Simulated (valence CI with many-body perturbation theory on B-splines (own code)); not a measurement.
**Hs XXVIII: E2, M1 decay**

Level of theory: valence CI with perturbative core correlation (CI+MBPT): three valence electrons over a frozen Dirac-Fock core [Xe] 4f14 5d10, radial functions for each j: 7 s, 7 p, 7 d, 7 f, 4 g, 2 h, with the one-electron correlation potential Σ1 (screened to all orders), the two-electron term Σ2, the three-electron term Σ3, Breit, model QED; selected single and double excitations, second order for the rest, scaled by the run's own slope (own B-spline code, finite nucleus).

No measured spectrum was set against this ion. As an estimate, large intervals hold to a few tenths of a per cent, small ones and those within an open d or f shell to about a per cent. Excitations out of the core, of the other parity, are not computed and may begin above about 146 eV (a cautious bound); beyond it only levels of the ground parity were kept, without lifetimes. The start configuration was taken from a lighter ion of the sequence.

Lines 51 to 100 of 109 in falling wavelength, among levels below 1177800 cm⁻¹, chosen from the decays that carry over 1 % of a level's rate. Wavelengths and rates use the calculated energies. Electric multipoles are in the length gauge, E1 and E2 with the static RPA response of the core. Weak lines are less certain than strong ones. Lines between different terms over intervals too small for the method are left out, as are lines whose strength nearly cancels.

Levels are named by their leading jj configuration (3d3/2^4 stands for four electrons in 3d with j = 3/2), which in mixed levels can hold well under half, so a name can repeat and another be missing. Letters in brackets count levels of one name in rising energy.

```tsv
λ vac (Å)	Upper	Lower	Type	A (s⁻¹)	Branch %
1875	(5f5/2 5f7/2^2) J=11/2 [a]	(5f5/2^2 5f7/2) J=13/2	M1	2.15e+02	4.8
1839	(5f7/2^2 6s) J=5/2	(5f5/2 5f7/2 6s) J=5/2 [b]	M1	2.02e+03	2.0
1833	(5f5/2 5f7/2^2) J=3/2 [a]	(5f5/2^2 5f7/2) J=3/2 [a]	M1	3.17e+03	14.4
1828	(5f7/2^3) J=3/2	(5f5/2 5f7/2^2) J=5/2 [a]	M1	1.91e+03	4.3
1817	(5f5/2 5f7/2^2) J=3/2 [a]	(5f5/2^2 5f7/2) J=5/2 [a]	M1	4.91e+02	2.2
1790	(5f5/2 5f7/2^2) J=9/2 [a]	(5f5/2^2 5f7/2) J=9/2 [a]	M1	2.68e+03	19.1
1763	(5f5/2 5f7/2 6s) J=9/2 [a]	(5f5/2^2 6s) J=7/2	M1	2.06e+03	59.8
1752	(5f7/2^2 6s) J=9/2	(5f5/2 5f7/2 6s) J=7/2 [a]	M1	1.12e+03	3.7
1733	(5f5/2 5f7/2 6s) J=9/2 [b]	(5f5/2^2 6s) J=9/2	M1	7.99e+02	1.6
1722	(5f5/2 5f7/2^2) J=13/2 [a]	(5f5/2^2 5f7/2) J=11/2 [a]	M1	4.52e+03	91.9
1701	(5f5/2 5f7/2 6s) J=7/2 [a]	(5f5/2^2 6s) J=7/2	M1	3.13e+02	2.4
1701	(5f7/2^2 6s) J=7/2	(5f5/2 5f7/2 6s) J=5/2 [a]	M1	1.75e+03	1.7
1690	(5f7/2^2 6s) J=9/2	(5f5/2 5f7/2 6s) J=9/2 [a]	M1	5.19e+02	1.7
1678	(5f5/2^2 5f7/2) J=9/2 [a]	(5f5/2^3) J=9/2	M1	1.96e+03	78.1
1662	(5f7/2^2 6s) J=11/2	(5f5/2 5f7/2 6s) J=9/2 [b]	M1	1.13e+03	1.2
1651	(5f5/2 5f7/2^2) J=5/2 [a]	(5f5/2^2 5f7/2) J=7/2 [a]	M1	7.73e+02	3.7
1647	(5f5/2 5f7/2^2) J=11/2 [a]	(5f5/2^2 5f7/2) J=9/2 [a]	M1	1.59e+03	35.4
1645	(5f5/2 5f7/2^2) J=13/2 [b]	(5f5/2^2 5f7/2) J=15/2	M1	2.33e+02	3.9
1622	(5f5/2 5f7/2^2) J=5/2 [b]	(5f5/2^2 5f7/2) J=5/2 [b]	M1	2.25e+03	2.4
1617	(5f5/2 5f7/2^2) J=5/2 [b]	(5f5/2^2 5f7/2) J=3/2 [b]	M1	1.11e+03	1.2
1602	(5f5/2 5f7/2^2) J=5/2 [a]	(5f5/2^2 5f7/2) J=3/2 [a]	M1	8.59e+02	4.1
1601	(5f5/2^2 5f7/2) J=7/2 [c]	(5f5/2 6s^2) J=5/2	M1	6.05e+02	1.3
1597	(5f7/2^3) J=3/2	(5f5/2 5f7/2^2) J=3/2 [a]	M1	3.22e+03	7.3
1595	(5f7/2^3) J=15/2	(5f5/2 5f7/2^2) J=13/2 [a]	M1	3.79e+03	47.1
1590	(5f7/2^3) J=9/2	(5f5/2 5f7/2^2) J=9/2 [a]	M1	1.77e+03	1.5
1589	(5f5/2 5f7/2^2) J=5/2 [a]	(5f5/2^2 5f7/2) J=5/2 [a]	M1	3.12e+02	1.5
1585	(5f5/2 5f7/2 6s) J=5/2 [b]	(5f5/2^2 6s) J=5/2	M1	1.55e+03	7.1
1573	(5f7/2^2 6s) J=13/2	(5f5/2 5f7/2 6s) J=11/2 [a]	M1	2.55e+03	7.3
1569	(5f5/2^2 5f7/2) J=1/2	(5f5/2^3) J=3/2	M1	1.50e+03	23.1
1560	(5f5/2^2 5f7/2) J=5/2 [b]	(5f5/2^3) J=3/2	M1	8.50e+02	31.6
1552	(5f5/2 5f7/2^2) J=17/2	(5f5/2^2 5f7/2) J=15/2	M1	1.25e+03	92.7
1504	(5f5/2 5f7/2 6s) J=9/2 [b]	(5f5/2^2 6s) J=7/2	M1	1.03e+03	2.0
1494	(5f5/2 5f7/2^2) J=9/2 [c]	(5f5/2^2 5f7/2) J=9/2 [b]	M1	5.73e+02	1.3
1438	(5f7/2^3) J=11/2	(5f5/2 5f7/2^2) J=9/2 [a]	M1	1.37e+03	1.4
1434	(5f5/2 5f7/2 6s) J=3/2 [a]	(5f5/2^2 6s) J=3/2	M1	1.19e+03	3.5
1434	(5f5/2^2 5f7/2) J=7/2 [a]	(5f5/2^3) J=9/2	M1	4.45e+02	56.2
1430	(5f5/2 5f7/2^2) J=9/2 [a]	(5f5/2^2 5f7/2) J=11/2 [a]	M1	5.37e+02	3.8
1429	(5f7/2^2 6s) J=11/2	(5f5/2 5f7/2 6s) J=9/2 [a]	M1	2.20e+03	2.3
1410	(5f5/2 5f7/2^2) J=5/2 [b]	(5f5/2^2 5f7/2) J=7/2 [b]	M1	1.04e+03	1.1
1364	(5f5/2 5f7/2^2) J=9/2 [c]	(5f5/2^2 5f7/2) J=11/2 [b]	M1	7.44e+02	1.7
1359	(5f5/2 5f7/2^2) J=13/2 [b]	(5f5/2^2 5f7/2) J=13/2	M1	5.75e+02	9.6
1357	(5f5/2 5f7/2^2) J=7/2 [c]	(5f5/2^2 5f7/2) J=5/2 [b]	M1	1.33e+03	1.2
1337	(5f5/2 5f7/2^2) J=11/2 [a]	(5f5/2^2 5f7/2) J=11/2 [a]	M1	5.77e+02	12.9
1266	(5f5/2^2 5f7/2) J=7/2 [b]	(5f5/2^3) J=9/2	M1	5.45e+01	1.8
1120	(5f5/2^2 5f7/2) J=11/2 [b]	(5f5/2^3) J=9/2	M1	9.72e+01	2.8
197.8	(5f7/2 6s 6p3/2) J=11/2	(5f7/2 6s 6p1/2) J=9/2	M1	1.12e+06	5.6
194.4	(5f5/2 6s 6p3/2) J=1/2	(5f5/2 6s 6p1/2) J=3/2	M1	1.12e+06	4.5
192.3	(5f5/2 6s 6p3/2) J=9/2	(5f5/2 6s 6p1/2) J=7/2	M1	1.09e+06	1.6
189.3	(5f7/2 6s 6p3/2) J=11/2	(5f7/2 6s 6p1/2) J=7/2 [a]	E2	4.19e+05	2.1
184.0	(5f5/2 6s 6p3/2) J=1/2	(5f5/2 6s 6p1/2) J=5/2 [a]	E2	5.70e+05	2.3
```

Run time: the run behind this took 3.3 min (wall time) on one thread of Arm Neoverse N1. The host was shared with other jobs.
